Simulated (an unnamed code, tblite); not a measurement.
Cost and result up the ladder for Al(NCO)3 (AlC3N3O3) (10 atoms). Total charge 0; singlet. Geometry: PBE0-D4/def2-SVP.

Cartesian coordinates in Å:
```
Al 0.0010 -0.0024 0.0002
N -0.9415 0.5529 1.3726
C -1.5881 0.9335 2.3116
O -2.2150 1.3026 3.2221
N 1.2971 0.9959 -0.6352
C 2.1829 1.6846 -1.0663
O 3.0417 2.3522 -1.4845
N -0.3532 -1.5551 -0.7372
C -0.5951 -2.6172 -1.2453
O -0.8298 -3.6471 -1.7378
```

The unnamed code on 4 threads of AMD EPYC 7R43 on a shared host; xTB runs through tblite. Times are rough, summed over both states, and most runs start from the orbitals of an earlier one. PBE0-D4/def2-TZVP serves as the yardstick here, not as an exact answer. The other state is a triplet.

The xTB rows come from tblite.

xTB has no spin-polarisation term.

```json
{"level": "GFN1-xTB", "functions": "45", "vertical triplet (eV)": "5.25", "difference from PBE0-D4/def2-TZVP (eV)": "-0.50"}
{"level": "GFN2-xTB", "functions": "45", "vertical triplet (eV)": "5.06", "difference from PBE0-D4/def2-TZVP (eV)": "-0.69"}
{"level": "PBE-D4/def2-TZVP", "functions": "316", "wall time": "11 s", "vertical triplet (eV)": "4.98", "difference from PBE0-D4/def2-TZVP (eV)": "-0.78"}
{"level": "r2SCAN-D4/def2-TZVP (with forces)", "functions": "316", "wall time": "24 s", "vertical triplet (eV)": "5.28", "difference from PBE0-D4/def2-TZVP (eV)": "-0.47"}
{"level": "PBE0-D4/def2-TZVP", "functions": "316", "wall time": "35 s", "vertical triplet (eV)": "5.75", "difference from PBE0-D4/def2-TZVP (eV)": "0.00"}
```
